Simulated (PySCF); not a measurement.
Al(H)2(Me)(NH3) (CH₈AlN), SMILES N.[AlH2][CH3] (of its parts, which are bonded in the computed structure), neutral, multiplicity 1. Geometry optimised at TPSSh-D3(BJ)/def2-SVP.

Method: PySCF 2.14.0 with TPSSh-D3(BJ)/def2-SVP.

Harmonic wavenumbers (cm⁻¹): 113, 119, 146, 362, 411, 418, 489, 593, 692, 701, 755, 756, 798, 1234, 1245, 1450, 1456, 1640, 1641, 1857, 1871, 2994, 3072, 3077, 3435, 3553, 3554. Rotational constants (GHz): 12.80, 5.370, 4.208; symmetry number 1.

**Question.** Work out the zero-point energy and the ideal-gas rigid-rotor harmonic-oscillator thermochemistry at 298.15 K and 1 atm.

**Answer.** ZPE = ½ Σ hcν = ½ × 38432 cm⁻¹ = 229.87 kJ/mol. H − E(el) = 250.13 kJ/mol. Entropy in J/(mol K): translation 160.03, rotation 102.60, vibration 61.06, total 323.69. G − E(el) = 153.62 kJ/mol. Cp = 104.29 J/(mol K). Modes under 150 cm⁻¹ make the vibrational entropy uncertain.
